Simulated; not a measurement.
Born–Oppenheimer molecular dynamics of CH10O2Si (14 atoms, charge 0, multiplicity 1). It starts at the highest image of a converged band. Of that band: Neighbouring images differ by up to 1.6 eV, so the band resolves the path poorly. A vibrational analysis at the climbing image gives one clearly imaginary mode, 1185i cm⁻¹: a first-order saddle point.

Method: UKS B3LYP-D4/def2-SVP.

```json
{"ensemble": "NVE (velocity Verlet)", "time step": "0.5 fs", "steps asked": "200", "starting velocities drawn for": "100 K", "seed": "11245"}
```

Frames 0.5 fs apart, positions in Å.

Velocities at 90.0 fs (Å/ps):

```
Si -3.67 5.55 -3.16
H 74.21 -31.55 -38.62
H 0.56 16.69 -4.57
H 3.15 -5.30 -20.93
C -1.47 -5.06 -0.98
H -17.31 15.12 26.81
O -7.71 -2.66 2.91
H 79.35 -34.09 -8.00
O 5.05 -0.25 5.98
H -26.01 -1.77 6.99
H -7.67 -7.46 -13.31
H 25.38 -2.94 3.12
H 15.47 -1.76 -3.66
H 14.79 4.97 10.66
```

```xyz
14
Properties=species:S:1:pos:R:3 time_fs=90.0 energy_less_start_eV=-1.091 T=803
Si -1.084 -0.137 -0.962
H 6.119 -3.007 -2.084
H -1.168 -1.587 -1.286
H -2.200 0.502 -1.730
C 0.425 0.904 -1.328
H 0.739 -0.060 2.590
O -1.231 0.172 0.733
H 6.124 -3.001 -1.349
O 1.430 -0.542 3.009
H 1.147 0.754 -0.506
H 0.054 1.934 -1.197
H 0.918 0.885 -2.300
H -1.441 1.076 0.999
H 1.116 -1.435 2.895
14
Properties=species:S:1:pos:R:3 time_fs=90.5 energy_less_start_eV=-1.112 T=816
Si -1.086 -0.134 -0.963
H 6.156 -3.022 -2.104
H -1.167 -1.578 -1.288
H -2.198 0.499 -1.741
C 0.425 0.902 -1.328
H 0.729 -0.051 2.602
O -1.235 0.171 0.735
H 6.163 -3.018 -1.352
O 1.433 -0.542 3.012
H 1.134 0.753 -0.502
H 0.050 1.930 -1.204
H 0.931 0.884 -2.299
H -1.433 1.075 0.997
H 1.123 -1.433 2.900
14
Properties=species:S:1:pos:R:3 time_fs=91.0 energy_less_start_eV=-1.114 T=817
Si -1.088 -0.131 -0.965
H 6.193 -3.038 -2.126
H -1.166 -1.570 -1.289
H -2.197 0.496 -1.751
C 0.424 0.899 -1.329
H 0.718 -0.041 2.614
O -1.239 0.169 0.736
H 6.203 -3.035 -1.354
O 1.435 -0.542 3.015
H 1.122 0.752 -0.499
H 0.046 1.927 -1.211
H 0.944 0.881 -2.298
H -1.425 1.074 0.995
H 1.130 -1.434 2.906
14
Properties=species:S:1:pos:R:3 time_fs=91.5 energy_less_start_eV=-1.098 T=807
Si -1.090 -0.128 -0.966
H 6.231 -3.054 -2.146
H -1.164 -1.563 -1.289
H -2.197 0.493 -1.760
C 0.423 0.897 -1.329
H 0.705 -0.030 2.624
O -1.242 0.167 0.737
H 6.243 -3.053 -1.357
O 1.438 -0.542 3.018
H 1.111 0.750 -0.496
H 0.042 1.924 -1.217
H 0.957 0.878 -2.297
H -1.418 1.074 0.992
H 1.137 -1.437 2.911
14
Properties=species:S:1:pos:R:3 time_fs=92.0 energy_less_start_eV=-1.071 T=790
Si -1.091 -0.125 -0.968
H 6.268 -3.070 -2.164
H -1.161 -1.556 -1.289
H -2.197 0.490 -1.770
C 0.423 0.894 -1.330
H 0.693 -0.021 2.636
O -1.246 0.165 0.738
H 6.282 -3.070 -1.362
O 1.441 -0.542 3.021
H 1.101 0.748 -0.493
H 0.038 1.922 -1.224
H 0.969 0.874 -2.296
H -1.411 1.075 0.989
H 1.142 -1.442 2.916
14
Properties=species:S:1:pos:R:3 time_fs=92.5 energy_less_start_eV=-1.046 T=774
Si -1.093 -0.122 -0.969
H 6.305 -3.086 -2.179
H -1.157 -1.550 -1.287
H -2.197 0.486 -1.778
C 0.422 0.892 -1.330
H 0.683 -0.012 2.647
O -1.250 0.163 0.739
H 6.322 -3.087 -1.370
O 1.444 -0.541 3.024
H 1.092 0.746 -0.489
H 0.034 1.920 -1.231
H 0.982 0.870 -2.294
H -1.404 1.076 0.986
H 1.147 -1.449 2.920
14
Properties=species:S:1:pos:R:3 time_fs=93.0 energy_less_start_eV=-1.031 T=765
Si -1.095 -0.119 -0.970
H 6.342 -3.102 -2.190
H -1.153 -1.545 -1.285
H -2.198 0.483 -1.787
C 0.421 0.890 -1.331
H 0.676 -0.006 2.660
O -1.254 0.161 0.740
H 6.361 -3.104 -1.382
O 1.446 -0.541 3.027
H 1.085 0.743 -0.484
H 0.030 1.918 -1.237
H 0.993 0.865 -2.291
H -1.398 1.079 0.983
H 1.152 -1.456 2.925
14
Properties=species:S:1:pos:R:3 time_fs=93.5 energy_less_start_eV=-1.032 T=766
Si -1.097 -0.115 -0.971
H 6.380 -3.117 -2.199
H -1.148 -1.542 -1.282
H -2.199 0.479 -1.794
C 0.421 0.887 -1.332
H 0.671 -0.002 2.675
O -1.258 0.159 0.740
H 6.401 -3.121 -1.397
O 1.449 -0.540 3.030
H 1.079 0.740 -0.479
H 0.027 1.917 -1.244
H 1.003 0.859 -2.287
H -1.391 1.082 0.980
H 1.156 -1.463 2.929
14
Properties=species:S:1:pos:R:3 time_fs=94.0 energy_less_start_eV=-1.047 T=775
Si -1.099 -0.112 -0.972
H 6.417 -3.133 -2.204
H -1.143 -1.540 -1.278
H -2.200 0.476 -1.802
C 0.421 0.885 -1.333
H 0.669 -0.002 2.690
O -1.262 0.157 0.740
H 6.440 -3.138 -1.416
O 1.451 -0.539 3.032
H 1.075 0.737 -0.473
H 0.024 1.915 -1.251
H 1.013 0.852 -2.282
H -1.385 1.085 0.977
H 1.161 -1.469 2.933
14
Properties=species:S:1:pos:R:3 time_fs=94.5 energy_less_start_eV=-1.065 T=786
Si -1.102 -0.108 -0.973
H 6.454 -3.149 -2.206
H -1.137 -1.539 -1.274
H -2.203 0.472 -1.808
C 0.420 0.883 -1.335
H 0.670 -0.004 2.706
O -1.266 0.154 0.741
H 6.479 -3.155 -1.436
O 1.453 -0.538 3.035
H 1.071 0.734 -0.467
H 0.021 1.915 -1.257
H 1.021 0.845 -2.276
H -1.379 1.089 0.974
H 1.165 -1.474 2.937
14
Properties=species:S:1:pos:R:3 time_fs=95.0 energy_less_start_eV=-1.079 T=795
Si -1.104 -0.105 -0.974
H 6.492 -3.165 -2.208
H -1.131 -1.539 -1.269
H -2.205 0.469 -1.814
C 0.420 0.881 -1.336
H 0.674 -0.009 2.724
O -1.270 0.151 0.741
H 6.519 -3.172 -1.457
O 1.454 -0.537 3.038
H 1.069 0.731 -0.461
H 0.019 1.914 -1.264
H 1.028 0.837 -2.269
H -1.373 1.091 0.970
H 1.169 -1.476 2.941
14
Properties=species:S:1:pos:R:3 time_fs=95.5 energy_less_start_eV=-1.080 T=796
Si -1.106 -0.101 -0.975
H 6.529 -3.181 -2.211
H -1.123 -1.540 -1.264
H -2.208 0.466 -1.819
C 0.420 0.879 -1.337
H 0.680 -0.017 2.742
O -1.274 0.149 0.740
H 6.558 -3.189 -1.478
O 1.456 -0.536 3.040
H 1.067 0.728 -0.454
H 0.018 1.913 -1.271
H 1.034 0.829 -2.261
H -1.366 1.093 0.966
H 1.174 -1.476 2.945
```

Of the whole run (100 fs, mean temperature of the second half 853 K): The conserved energy stayed within 0.14 meV per atom of its start (net change -0.00043 meV per atom), so the integration is sound. The kinetic energy rose, since the run started high on the potential surface and went downhill. It ends in pieces (CH6OSi + H2 + H2O), so much of that is their flight and rotation, not heat. A run of 0.1 ps of so small a system gives no equilibrium averages. The orbitals stay closed-shell, which can raise the energy where a bond breaks towards radicals; this wasn't checked here.

Run time: 11 min on 4 threads of Arm Neoverse N1, on a shared host, peak memory 0.32 GiB.
